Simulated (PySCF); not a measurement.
C$_{4}$H$_{12}$Al$_{2}$Cl$_{2}$, singlet, at a GFN2-xTB geometry (such geometries of metal compounds can be far from the true shape); DF-WB97X/STO-3G (PySCF).

Input for PySCF:
```python
from pyscf import gto, scf, dft

mol = gto.Mole()
mol.atom = '''
    Al    1.598550   -0.030573    0.004640
    Al   -1.613369    0.001555    0.004729
    Cl    0.007310    1.527782   -0.003867
    C     2.389943   -0.031380    1.827676
    H     3.011982   -0.915116    2.000758
    H     1.655908   -0.009313    2.641937
    H     3.048602    0.828156    1.986199
    C     2.391369   -0.040965   -1.817664
    H     3.037697   -0.909686   -1.976288
    H     3.026068    0.833939   -1.989833
    H     1.657377   -0.052052   -2.632178
    Cl   -0.022529   -1.556797    0.011291
    C    -2.405116    0.017061    1.827479
    H    -3.052917   -0.848742    1.996461
    H    -3.038505    0.894836    1.988878
    H    -1.671458    0.014529    2.642337
    C    -2.410442   -0.002960   -1.815679
    H    -3.061301   -0.869066   -1.970917
    H    -1.680285   -0.017792   -2.633478
    H    -3.042230    0.874391   -1.985472
'''
mol.basis = 'sto-3g'
mol.charge = 0
mol.spin = 0
mol.verbose = 4
mol.build()

mf = dft.RKS(mol)
mf.xc = 'wb97x'
mf = mf.density_fit(auxbasis='def2-universal-jkfit')
mf.kernel()
```

**Question.** Predict the main parts of the log of this PySCF run.

**Answer.** 
```
PySCF version 2.14.0

[INPUT] verbose = 4
[INPUT] num. atoms = 20
[INPUT] num. electrons = 96
[INPUT] charge = 0
[INPUT] spin (= nelec alpha-beta = 2S) = 0
[INPUT] symmetry False subgroup None
[INPUT] Mole.unit = angstrom
[INPUT] Symbol           X                Y                Z      unit          X                Y                Z       unit  Magmom
[...]
nuclear repulsion = 732.491303078922
number of shells = 44
number of NR pGTOs = 204
number of NR cGTOs = 68
basis = sto-3g
ecp = {}

******** <class 'pyscf.df.df_jk.DFRKS'> ********
method = DFRKS
initial guess = minao
damping factor = 0
level_shift factor = 0
DIIS = <class 'pyscf.scf.diis.CDIIS'>
diis_start_cycle = 1
diis_space = 8
diis_damp = 0
SCF conv_tol = 1e-09
SCF conv_tol_grad = None
SCF max_cycles = 50
direct_scf = False
XC library pyscf.dft.libxc version 7.1.2
    S. Lehtola, C. Steigemann, M. J. T. Oliveira, and M. A. L. Marques,  SoftwareX 7, 1–5 (2018)
XC functionals = wb97x
    J.-D. Chai and M. Head-Gordon,  J. Chem. Phys. 128, 084106 (2008)
radial grids:
    Treutler-Ahlrichs [JCP 102, 346 (1995); DOI:10.1063/1.469408] (M4) radial grids

becke partition: Becke, JCP 88, 2547 (1988); DOI:10.1063/1.454033
pruning grids: <function nwchem_prune>
grids dens level: 3
symmetrized grids: False
atomic radii adjust function: <function treutler_atomic_radii_adjust>
small_rho_cutoff = 0
Set gradient conv threshold to 3.16228e-05
Initial guess from minao.
tot grids = 250288
******** <class 'pyscf.df.df.DF'> ********
auxbasis = def2-universal-jkfit
Create RSH-DF object <pyscf.df.df.DF object> for omega=0.3
******** <class 'pyscf.df.df.DF'> ********
auxbasis = auxmol.basis = def2-universal-jkfit
init E= -1546.98049521521
[...]
cycle= 1 E= -1547.41219331537  delta_E= -0.432  |g|= 0.408  |ddm|= 4.99
[...]
cycle= 2 E= -1547.46692791992  delta_E= -0.0547  |g|= 0.175  |ddm|= 0.868
[...]
cycle= 3 E= -1547.47633002529  delta_E= -0.0094  |g|= 0.0246  |ddm|= 0.261
[...]
cycle= 4 E= -1547.47662760067  delta_E= -0.000298  |g|= 0.0043  |ddm|= 0.0535
[...]
cycle= 5 E= -1547.47663761474  delta_E= -1e-05  |g|= 0.000535  |ddm|= 0.0109
[...]
cycle= 6 E= -1547.47663779426  delta_E= -1.8e-07  |g|= 5.19e-05  |ddm|= 0.00151
[...]
cycle= 7 E= -1547.47663779648  delta_E= -2.21e-09  |g|= 5.82e-06  |ddm|= 0.000174
[...]
cycle= 8 E= -1547.47663779651  delta_E= -3.14e-11  |g|= 6.41e-07  |ddm|= 1.99e-05
[...]
Extra cycle  E= -1547.4766377965  delta_E= 8.64e-12  |g|= 2.31e-07  |ddm|= 1.61e-06
converged SCF energy = -1547.4766377965
```
